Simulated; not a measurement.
Bk4+, configuration [Rn] 5f6 6d1 (not the ground configuration). Method: Dirac Kohn-Sham, LDA (Slater exchange, Perdew-Wang correlation), spin-unpolarised, spherical densities, point nucleus; open shells fill j = l - 1/2 first; computed with a radial shooting solver on a logarithmic mesh with Libxc functionals.

Normalised radial functions P(r) = r R(r) (large component), r in bohr:

```
   r/bohr * 5d5/2, o 5f7/2, + 6d5/2 (the largest magnitude, 1.32, reaches the edge; | marks zero, & curves that meet)
0.0009412                             &
 0.001276                             &
 0.001729                             &
 0.002324                             &
  0.00315                             &
 0.004269                             &
  0.00574                             &
 0.007779                             &
  0.01054                             &
  0.01429                             &*
  0.01921                             &*
  0.02603                             o+*
  0.03528                             o + *
  0.04744                             |o+    *
  0.06429                             | o+      *
  0.08713                             |  o+      *
   0.1171                             | +   o*
   0.1588                          * +|        o
   0.2152                *       +    |          o
   0.2893               *        +    |        o
   0.3921                            *&
   0.5314                  o          |      +          *
   0.7144          o                  |      +                   *
   0.9682        o                    +                    *
    1.312             o    +          |         *
    1.764             +     o         |  *
    2.391               +         o   *
     3.24                     +      o*
    4.357                          +  &
    5.904                             &
```

5d5/2: eigenvalue -167.28 eV, 2 radial nodes at r = 0.148, 0.398 bohr, <r> = 0.795 bohr, 90 % of the charge inside 1.15 bohr. 5f7/2 (empty): eigenvalue -50.792 eV, 1 radial node at r = 0.395 bohr, <r> = 1.10 bohr, 90 % of the charge inside 1.71 bohr. 6d5/2 (empty): eigenvalue -35.741 eV, 3 radial nodes at r = 0.147, 0.384, 0.957 bohr, <r> = 2.16 bohr, 90 % of the charge inside 3.12 bohr.

The calculation behind this needed 0.23 s of wall time on one thread of Intel Xeon Platinum 8375C. The host was shared, so the time is rough.
